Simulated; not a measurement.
Program: an electronic-structure code.

The input (input.yaml):

```yaml
accuracy: low
crystal:
  lattice:
    - [10.83, 0.0, 0.0]
    - [0.0, 5.105311, 0.0]
    - [0.0, 0.0, 14.552655]
  atoms:
    - { symbol: Cu, position: [0.0, 0.0, 0.068716] }
    - { symbol: Cu, position: [0.3333333, 0.0, 0.068716] }
    - { symbol: Cu, position: [0.6666667, 0.0, 0.068716] }
    - { symbol: Cu, position: [0.0, 0.5, 0.068716] }
    - { symbol: Cu, position: [0.3333333, 0.5, 0.068716] }
    - { symbol: Cu, position: [0.6666667, 0.5, 0.068716] }
    - { symbol: Cu, position: [0.16322915, 0.2381737, 0.13384058] }
    - { symbol: Cu, position: [0.50247451, 0.23731558, 0.14858625] }
    - { symbol: Cu, position: [0.83221779, 0.27270459, 0.15102823] }
    - { symbol: Cu, position: [0.16351017, 0.74240681, 0.14711664] }
    - { symbol: Cu, position: [0.50055154, 0.72628265, 0.14226833] }
    - { symbol: Cu, position: [0.83171293, 0.75905613, 0.14676465] }
    - { symbol: Cu, position: [-0.03215093, 0.03707889, 0.24048434] }
    - { symbol: Cu, position: [0.33410561, 0.00131121, 0.22728089] }
    - { symbol: Cu, position: [0.6705647, -0.02695087, 0.22557517] }
    - { symbol: Cu, position: [-0.00178805, 0.53157158, 0.22967883] }
    - { symbol: Cu, position: [0.3182136, 0.50712411, 0.23170211] }
    - { symbol: Cu, position: [0.69672679, 0.45531268, 0.25873238] }
    - { symbol: O, position: [0.31022115, 0.23675051, 0.32543875] }
    - { symbol: H, position: [0.23436419, 0.22635644, 0.35858841] }
basis:
  ecutwfc: 420.0
kpoints:
  mp_grid: { grid: [1, 2, 1] }
hamiltonian:
  xc: pbesol
  pseudopotentials: { kind: paw, paw: { folder: soft_1 } }
scf:
  occupations: { method: fermi_dirac, width: 0.15 }
  lower_state_search: "off"
  max_iter: 86
md:
  timestep: 0.5
  n_steps: 25
  ensemble: nvt_nose_hoover
  temperature: 1400.0
  initial_velocities: maxwell_boltzmann
  seed: 403968
  nose_hoover: { tau: 200.0, chain_length: 3 }
  constraints: [{ sites: [0, 1, 2, 3, 4, 5] }]
  dt: 0.5
```

Run as:

```bash
$ dft run input.yaml --threads 2 --pin off --max-ram 5120MiB --backend cpu --events-out ev --progress --plain --runs-dir out
```

What happens when this is run?

The program refused the input.

```
Error: YAML parse error: error: line 48 column 3: unknown field `dt`, expected one of timestep, n_steps, ensemble, temperature, temperature_schedule, friction, pressure, stress_2d, fix_cell, beads, quantum_up_to, nose_hoover, initial_velocities, initial_site_velocities, seed, constraints, density_extrapolation, masses
  --> <input>:48:3
   |
46 |   nose_hoover: { tau: 200.0, chain_length: 3 }
47 |   constraints: [{ sites: [0, 1, 2, 3, 4, 5] }]
48 |   dt: 0.5
   |   ^ unknown field `dt`, expected one of timestep, n_steps, ensemble, temperature, temperature_schedule, friction, pressure, stress_2d, fix_cell, beads, quantum_up_to, nose_hoover, initial_velocities, initial_site_velocities, seed, constraints, density_extrapolation, masses
49 | checkpoint: { write: ck, compress: false, write_wavefunctions: fals…
```

Run time: the PBEsol dynamics run behind this (20 atoms in its input) lasted 0.02 s of wall time on 2 threads of Intel Xeon Platinum 8488C (Sapphire Rapids). The host was shared with other jobs. The program was a development build.
